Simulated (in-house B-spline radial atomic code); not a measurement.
## BHandHLYP excitations of Lr⁺

Method: BHandHLYP. Computed with an all-electron radial atomic-structure program (B-spline basis): linear response of the closed shell [Rn] 5f14 7s2 with the functional's adiabatic kernel; scalar-relativistic (spin-free one-electron X2C), finite nucleus, no spin-orbit coupling, no double excitations, S, P, D and F terms only; shells from n = 5 respond. Only terms of natural parity with L up to 3 were computed.

Spin-orbit coupling is strong here, so these LS terms don't match observed levels.

Command:
```bash
python run_td.py task.json out
```
Settings (radii: box in bohr, nucleus in fm):
```
Z                        103
electrons                102
configuration            [Rn] 5f14 7s2
hamiltonian              x2c
method                   bhandhlyp
box_radius               41.61
rms_radius               5.94651
intervals                73
```

Time taken, with all properties: 3.2 s on 1 thread of Intel(R) Xeon(R) Platinum 8259CL CPU @ 2.50GHz (Skylake/Cascade Lake) (shared host).

The lowest states, in the order of their Tamm-Dancoff energies; the method's threshold (minus the highest occupied level) is 12.655 eV. Labels give the largest channel, * marks a mixed state, and oscillator strengths are full-response dipole values. Semilocal kernels can invert the small singlet-triplet splittings of Rydberg terms. Energies in eV:

```
     state  full response  Tamm-Dancoff  oscillator strength
7s → 6d 3D          2.629         2.704                    -
7s → 6d 1D          3.677         3.754                    -
7s → 7p 3P          4.605         4.656                    -
7s → 7p 1P          5.910         6.045                 2.09
7s → 8s 3S          8.008         8.012                    -
7s → 8s 1S              ?             ?                    -
7s → 7d 1D          9.222         9.225                    -
7s → 7d 3D          9.294         9.297                    -
7s → 8p 3P          9.461         9.465                    -
7s → 8p 1P          9.569         9.587               0.0669
7s → 6f 1F         10.258        10.259                    -
7s → 9s 3S         10.319        10.320                    -
7s → 6f 3F              ?             ?                    -
7s → 9s 1S         10.401        10.407                    -
```

Question: Where does 7s → 8s 1S lie?

Answer: At 8.270 eV in full response, 8.285 eV in Tamm-Dancoff.

Question: Where does 7s → 6f 3F lie?

Answer: At 10.320 eV in full response, 10.321 eV in Tamm-Dancoff.

Question: How large is the singlet-triplet splitting of 7s → 6d (D terms) in Tamm-Dancoff?

Answer: 1.05 eV, from the unrounded values.

Question: What polarisabilities and dispersion coefficient does the method give?

Answer: Dipole 51.53 bohr³, quadrupole 720.9 bohr⁵, C6 537.4 hartree·bohr⁶ for two such species.
